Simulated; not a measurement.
Polarisabilities and homonuclear dispersion coefficients (atomic units). Code: a radial shooting solver on a logarithmic mesh with Libxc functionals. Model: scalar-relativistic Kohn-Sham, PBE, spin-unpolarised, spherical densities, finite nucleus; Fermi nuclear charge, rms radius of each element as measured or else 0.836 A^(1/3) + 0.57 fm. Response by self-consistent Sternheimer equations with the Hartree and adiabatic LDA kernel, the relativistic mass of each level held fixed and spin-orbit coupling left out. For heavy and open-shell atoms this level of theory can miss by tens of per cent. "Uncoupled" leaves out the induced potential. Quadrupole and octupole values are given only where no p, d or f shell is open.

| species | configuration | alpha1 (bohr^3) | alpha1, uncoupled | alpha2 (bohr^5) | alpha3 (bohr^7) | C6 | C8 | recommended alpha1 |
|---|---|---|---|---|---|---|---|---|
| Ge | [Ar] 3d10 4s2 4p2 | 50.19 | 69.60 | - | - | 438.6 | - | 40 +/- 1 |
| Ru | [Kr] 4d7 5s1 | 63.51 | 109.1 | - | - | 602.0 | - | 72 +/- 10 |
| Cs | [Xe] 6s1 | 400.0 | 509.3 | 14610 | 589400 | 6810 | 1323000 | 400.9 +/- 0.7 |
| F | [He] 2s2 2p5 | 4.281 | 4.965 | - | - | 11.53 | - | 3.74 +/- 0.08 |
| Pt3+ | [Xe] 4f14 5d7 | 6.546 | 10.15 | - | - | 37.89 | - | - |
| Ta3+ | [Xe] 4f14 5d2 | 7.645 | 11.24 | - | - | 37.61 | - | - |
| Th | [Rn] 6d2 7s2 | 149.3 | 230.7 | - | - | 2681 | - | 217 +/- 54 |

Recommended values: Schwerdtfeger and Nagle, table of static dipole polarisabilities (2023 update), measured or computed.

Beside tabulated values, note that spin-unpolarised runs miss the spin-polarisation part of the exchange energy of open shells.

Timing: 7 timed runs behind this needed 0.11 to 1.2 s of wall time each (median 0.61 s), on one thread (processor not recorded).
